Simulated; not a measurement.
Cu(NCMe)(SMe) (C3H6CuNS), relaxed as a singlet with RKS r2SCAN-D4/def2-SVP, starting from the GFN2-xTB geometry. Force threshold 0.02 eV/Å.

The relaxation made no stability test and no search for a lower SCF solution. No other spin state of charge 0 was run.

Start:

Cartesian coordinates in Å:
```
C -0.5908 -2.0724 0.1576
C -0.9403 -3.3839 0.5921
C 0.9823 3.5019 -0.2421
Cu 0.1352 0.5422 -0.8299
N -0.3100 -1.0039 -0.1789
S 0.6887 2.4271 -1.6927
H -0.9906 -4.0497 -0.2701
H -1.9118 -3.3650 1.0875
H -0.1884 -3.7562 1.2886
H 0.0706 3.5896 0.3433
H 1.2711 4.4782 -0.6217
H 1.7840 3.0920 0.3663
```

Problem. Estimate the energy that the relaxation releases and the steps that it takes.

Solution. 2.5 kcal/mol, in 8 steps; 20 s on 4 threads of Arm Neoverse V1 on a shared host. The force fell under the threshold at step 5, but the optimiser went on. No frequencies were taken in this run, so the end may be a saddle point.

Problem. Does the start keep its bonding?

Solution. By distances, no bond broke or formed. The bond that changes most is Cu4–N5, from 1.74 to 1.82 Å (atoms count from 1).

Problem. Predict the relaxed structure.

Solution. 
```xyz
12

C    -0.586   -2.093    0.118
C    -0.950   -3.399    0.622
C     0.977    3.495   -0.235
Cu    0.166    0.596   -0.930
N    -0.292   -1.042   -0.293
S     0.696    2.488   -1.747
H    -1.018   -4.115   -0.211
H    -1.926   -3.357    1.131
H    -0.193   -3.759    1.335
H     0.070    3.580    0.383
H     1.261    4.509   -0.559
H     1.794    3.098    0.385
```
Bond lengths: 1 × C–C 1.45 Å; 1 × C–N 1.17 Å; 1 × Cu–N 1.82 Å; 1 × C–S 1.84 Å; 1 × Cu–S 2.13 Å; 6 × C–H 1.10 Å.
